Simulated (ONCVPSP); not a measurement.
Scattering properties, ONCV potential for iron (Fe)

ONCVPSP 4.0.1 input, shortened (lines: element, Z, core and valence counts, functional; n l f; lmax; l rc ep ncon nbas qcut; lloc lpopt rc5 dvloc0; l nproj debl; icmod fcfact rcfact), PBE, scalar-relativistic:

```
  Fe 26.00    3    5        4      upf
    1    0    2.00
    2    0    2.00
    2    1    6.00
    3    0    2.00
    3    1    6.00
    3    2    6.00
    4    0    1.75
    4    1    0.25
    2
    0    1.55    0.00    4    8    9.60
    1    1.50    0.00    4    8    7.50
    2    1.25    0.00    3    7   12.70
    2    5    1.25    0.00
    0    3    2.20
    1    2    2.90
    2    0    0.30
    3    3.75    1.25
```

The phase is arctan(r·R′/R) of the radial function R(r), unwrapped; energies in Ha, scanned from -5 to 5 Ha. A pole is an energy at which the radial function vanishes at the test radius. The pseudo phase is shifted by a multiple of π to meet the all-electron one at the reference energy, and phase errors are pseudo minus all-electron; the curves can meet again beyond the range given. Levels narrower than the energy grid can be missing from the lists of poles.

```
channel  radius (bohr)  reference energy (Ha)  poles, all-electron  poles, pseudo  unbroken range about the reference energy with phases within 0.05 rad  phase error 1 Ha above the reference energy (rad)
      s           1.57                  -0.21                -3.25          -3.25                                                        the whole range                                             +0.000
      p           1.53                  -0.06                -1.84          -1.84                                                        the whole range                                             +0.000
      d           1.27                  -0.29                 0.93           1.04                                                              below 1.8                                             +0.015
```

Phases in the p channel:

```
E (Ha)  all-electron  pseudo
 -4.96         1.248   1.248
 -4.48         1.208   1.208
 -4.00         1.146   1.146
 -3.52         1.030   1.030
 -3.04         0.712   0.712
 -2.56        -0.600  -0.600
 -2.08        -1.437  -1.437
 -1.60        -1.659  -1.659
 -1.12        -1.777  -1.777
 -0.64        -1.876  -1.876
 -0.16        -1.986  -1.986
  0.32        -2.137  -2.137
  0.80        -2.383  -2.382
  1.28        -2.817  -2.816
  1.76        -3.431  -3.430
  2.24        -3.919  -3.918
  2.72        -4.194  -4.193
  3.20        -4.351  -4.350
  3.68        -4.449  -4.449
  4.16        -4.517  -4.517
  4.64        -4.568  -4.568
```

The ONCVPSP run behind this took 3 s of wall time on one thread (processor not recorded).
